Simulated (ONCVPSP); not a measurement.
**An odd input for ONCVPSP 4.0.1 (Rb)**

Command:

```bash
oncvpsp.x < Rb.dat > Rb.out
```

Input:

```
# ATOM AND REFERENCE CONFIGURATION
# atsym  z   nc   nv     iexc    psfile
  Rb 37.00    8    1  -116133      upf
#
#   n    l    f
    1    0    2.00
    2    0    2.00
    2    1    6.00
    3    0    2.00
    3    1    6.00
    3    2   10.00
    4    0    2.00
    4    1    6.00
    5    0    1.00
#
# PSEUDOPOTENTIAL AND OPTIMIZATION
# lmax
    2
#
#   l,   rc,      ep,       ncon, nbas, qcut
    0    4.00    0.00    3    6    1.60
    1    3.20    0.37    7    8    2.70
    2    3.35    0.04    3    6    3.30
#
# LOCAL POTENTIAL
# lloc, lpopt,  rc(5),   dvloc0
    4    5    3.10    0.00
#
# VANDERBILT-KLEINMAN-BYLANDER PROJECTORs
# l, nproj, debl
    0    2    1.50
    1    2    2.10
    2    2    3.90
#
# MODEL CORE CHARGE
# icmod, fcfact, rcfact
    2    0.40    1.20
#
# LOG DERIVATIVE ANALYSIS
# epsh1, epsh2, depsh
   -2.00    5.00    0.02
#
# OUTPUT GRID
# rlmax, drl
    6.00    0.01
#
# TEST CONFIGURATIONS
# ncnf
    2
# nvcnf
#   n    l    f
    1
    5    0    0.50
#
    2
    5    0    0.00
    5    1    1.00
#
```

This is an input that runs to its end, with one change: ncon of l = 1 set to 7. The unchanged file is no sound one. Note: no bound ghost flagged; GHOST(+) flagged for s at 35.3 eV, p at 74.4 eV, d at 114.2 eV.

**Question.** How does the run end?

**Answer.** The program refuses the input: "test_data: must have 3 <= ncon <= 5, l= 1".

```
ONCVPSP  (Optimized Norm-Conservinng Vanderbilt PSeudopotential)
scalar-relativistic version 4.0.1

test_data: must have 3 <= ncon <= 5, l=   1
test_data: must have ncon+3 <= nbas <= ncon+5, l=   1
 for nproj=2
ERROR: test_data found   2 ERROR; stopping
```
